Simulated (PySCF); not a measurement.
**Core levels of Pd(PH3)3(CO) ([O+]#[C-]->[Pd](<-[PH3])(<-[PH3])<-[PH3], CH₉OP₃Pd)**

Cartesian coordinates in Å; atom numbers follow the order of the lines, from 1:
```xyz
15

Pd   -0.3103   -0.4921   -0.2033
P    -0.2000   -0.3381    2.1632
H     0.4791    0.7118    2.8514
H     0.3872   -1.3791    2.9396
H    -1.3785   -0.2490    2.9603
P     1.9481   -0.4022   -0.9074
H     2.8276   -1.4970   -0.6651
H     2.8793    0.5887   -0.4736
H     2.2886   -0.2800   -2.2862
P    -1.2480    1.5812   -0.8797
H    -2.6028    1.9089   -0.5815
H    -1.3376    1.9440   -2.2550
H    -0.7337    2.8453   -0.4626
C    -1.2483   -2.0475   -0.8713
O    -1.7834   -2.9711   -1.2849
```

Method: core levels at PBE0/pcSseg-1 (x2c-TZVPall-2c with s functions decontracted on Pd, pcSseg-1 with s functions decontracted on P), no solvent, finite nuclei, PBE0-D3(BJ)/def2-SVP geometry; PySCF 2.14.0.

Spinor energies are not binding energies: they lack relaxation and carry the functional's self-interaction error, while the splittings of deep shells compare well with spectra.

Task: List the spinor energies −ε of Pd1 between 25 eV and 9 keV with their spin–orbit splittings (two-component X2C with spin–orbit coupling (screened-nuclear two-electron part)).

Result: 
```tsv
shell	−ε (eV)	splitting (eV)
2s	3559.4	
2p1/2	3299.0	159.10
2p3/2	3139.9	
3s	653.4	
3p1/2	550.4	28.08
3p3/2	522.3	
3d3/2	340.3	5.49
3d5/2	334.8	
4s	93.18	
4p1/2	60.80	4.56
4p3/2	56.23
```

Time and hardware: the PySCF run behind this (15 atoms in its input) took 8 min (wall time) on one thread of Arm Neoverse V1, with a peak memory of 1.8 GiB. The host was shared with other jobs.
